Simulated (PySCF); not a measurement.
Isomers of C4H8F2Si, mass 122.036 u with the commonest isotopes. Method used: CAM-B3LYP/def2-SVPD in PySCF (dipole) on a GFN2-xTB geometry, gas phase. One conformer each, none proved a minimum here; rigid rotors.

**Question.** Order these by radius of gyration √(Σ m r²/M), smallest first.
A. `[F:1][C@@H:2]1[CH2:3][CH2:4][SiH2:5][C@@H:6]1[F:7]` with F1–C2–C3–C4 -65°, C2–C3–C4–Si5 -32°, C3–C4–Si5–C6 4°, C4–Si5–C6–F7 145°
B. `[F:1][CH:2]([F:3])[CH2:4][C@H:5]1[CH2:6][SiH2:7]1` with F1–C2–C4–C5 67°, C2–C4–C5–C6 -161°
C. `[F:1][C@@H:2]1[CH2:3][CH2:4][C@H:5]([F:6])[SiH2:7]1` with F1–C2–C3–C4 -82°, C2–C3–C4–C5 -51°, C3–C4–C5–F6 161°, C4–C5–Si7–C2 -16°

**Answer.** A (1.744 Å), C (1.837 Å), B (2.069 Å).

**Question.** Order these by rotational constant A, largest first.
A. `[F:1][C@@H:2]1[CH2:3][CH2:4][SiH2:5][C@@H:6]1[F:7]` with F1–C2–C3–C4 -65°, C2–C3–C4–Si5 -32°, C3–C4–Si5–C6 4°, C4–Si5–C6–F7 145°
B. `[F:1][CH:2]([F:3])[CH2:4][C@H:5]1[CH2:6][SiH2:7]1` with F1–C2–C4–C5 67°, C2–C4–C5–C6 -161°
C. `[F:1][C@@H:2]1[CH2:3][CH2:4][C@H:5]([F:6])[SiH2:7]1` with F1–C2–C3–C4 -82°, C2–C3–C4–C5 -51°, C3–C4–C5–F6 161°, C4–C5–Si7–C2 -16°

**Answer.** B (4575 MHz), C (3238 MHz), A (2649 MHz).

**Question.** Order these by out-of-plane moment Σ m c² = (Ia + Ib − Ic)/2, smallest first.
A. `[F:1][CH:2]([F:3])[CH2:4][C@H:5]1[CH2:6][SiH2:7]1` with F1–C2–C4–C5 67°, C2–C4–C5–C6 -161°
B. `[F:1][C@@H:2]1[CH2:3][CH2:4][C@H:5]([F:6])[SiH2:7]1` with F1–C2–C3–C4 -82°, C2–C3–C4–C5 -51°, C3–C4–C5–F6 161°, C4–C5–Si7–C2 -16°
C. `[F:1][C@@H:2]1[CH2:3][CH2:4][SiH2:5][C@@H:6]1[F:7]` with F1–C2–C3–C4 -65°, C2–C3–C4–Si5 -32°, C3–C4–Si5–C6 4°, C4–Si5–C6–F7 145°

**Answer.** A (16.46 u·Å²), B (42.44 u·Å²), C (43.44 u·Å²).

| SMILES | point group | Ia (u·Å²) | Ib (u·Å²) | Ic (u·Å²) | κ | μa (D) | μb (D) | μc (D) |
| --- | --- | --- | --- | --- | --- | --- | --- | --- |
| FC(F)C[C@H]1C[SiH2]1 | C1 | 110.46 | 428.21 | 505.75 | -0.90 | 1.89 | 1.01 | 0.93 |
| F[C@@H]1CC[C@H](F)[SiH2]1 | C1 | 156.05 | 298.38 | 369.56 | -0.65 | 0.60 | 0.42 | 2.58 |
| F[C@@H]1CC[SiH2][C@@H]1F | C1 | 190.75 | 223.81 | 327.69 | 0.29 | 2.53 | 0.19 | 2.05 |

Time and hardware: 3 timed runs behind this (TDDFT CAM-B3LYP/def2-SVPD; inputs of 15 atoms) took 81 to 97 s of wall time each, on one thread of Arm Neoverse N1. The hosts were shared with other jobs, which can slow a run.
